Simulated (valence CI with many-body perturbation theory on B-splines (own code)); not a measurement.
Values are calculated unless marked as measured or tabulated.
Ra67+: what each term of the Hamiltonian does

Level of theory: valence CI with perturbative core correlation (CI+MBPT): three valence electrons over a frozen Dirac-Fock core [Ar], radial functions for each j: 9 s, 9 p, 10 d, 8 f, 5 g, 3 h, 1 i, with the one-electron correlation potential Σ1, the two-electron term Σ2, the three-electron term Σ3, Breit, model QED; selected CI, second order for the rest (own B-spline code, finite nucleus).

No measured spectrum was set against this ion. As an estimate, large intervals hold to a few tenths of a per cent, small ones and those within an open d or f shell to about a per cent. The list stops below the first excitations out of the core. Only levels of the ground parity were solved; by the run's estimate the other parity begins above the list, which can be wrong where configurations are misplaced.

Each rung adds one term. CI alone is the Dirac-Coulomb CI over the frozen core; QED comes last and gives the full result, which names the levels. Energies are above (3d3/2^3) J=3/2 on the same rung, in cm⁻¹.

Levels are named by their leading jj configuration (3d3/2^4 stands for four electrons in 3d with j = 3/2), which in mixed levels can hold well under half, so a name can repeat and another be missing. Letters in brackets count levels of one name in rising energy.

| Level | CI alone |
| --- | --- |
| (3d3/2^2 3d5/2) J=5/2 [a] | 1282090 |
| (3d3/2^2 3d5/2) J=3/2 | 1339790 |
| (3d3/2^2 3d5/2) J=9/2 | 1394800 |
| (3d3/2^2 3d5/2) J=7/2 | 1399500 |
| (3d3/2^2 3d5/2) J=1/2 | 1399830 |
| (3d3/2^2 3d5/2) J=5/2 [b] | 1651740 |

Problem. What do these energies become with core correlation, Breit and QED?

Solution. (3d3/2^2 3d5/2) J=5/2 [a] 1264140 (-17951); (3d3/2^2 3d5/2) J=3/2 1324470 (-15316); (3d3/2^2 3d5/2) J=9/2 1354140 (-40659); (3d3/2^2 3d5/2) J=7/2 1364730 (-34770); (3d3/2^2 3d5/2) J=1/2 1379010 (-20827); (3d3/2^2 3d5/2) J=5/2 [b] 1629350 (-22383).

Problem. How does the ionisation energy move along the ladder, and which term matters most?

Solution. CI alone 7894.6, + Σ1 7897.4, + Σ2 7903.8, + Σ3 7903.9, + Breit 7894.5, + QED 7895.0 eV. The largest step is Breit, -9.4 eV. NIST lists 7890 ± 40 eV (theoretical).

Timing: the run behind this took 28 s of wall time on one thread of Arm Neoverse V2. The host was shared with other jobs, which can slow a run.
